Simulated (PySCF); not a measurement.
Al(F)2(OH)(SH2) (AlF2H3OS), SMILES S.[F][Al]([F])[OH] (of its parts, which are bonded in the computed structure), neutral, multiplicity 1.

The structure is a stationary point at PBE0-D3(BJ)/def2-SVP. The structure was generated by enumeration; whether it is a known compound was not checked. One conformer was computed; it need not be the lowest.

All values below come from PBE/def2-TZVP (PySCF).

The molecule is in vacuum.

```yaml
total_energy: -917.13433 hartree
highest_occupied_level: -7.17 eV
lowest_empty_level: -1.79 eV
orbital_gap: 5.39 eV
dipole_moment: 3.63 D
quadrupole, principal values (traceless, Buckingham form, about the centre of nuclear charge): -8.60, -3.67, 12.27 D·Å
mean_static_polarisability: 46.0 bohr³ (6.81 Å³)
polarisability_principal_values: 41.3, 44.3, 52.3 bohr³
```
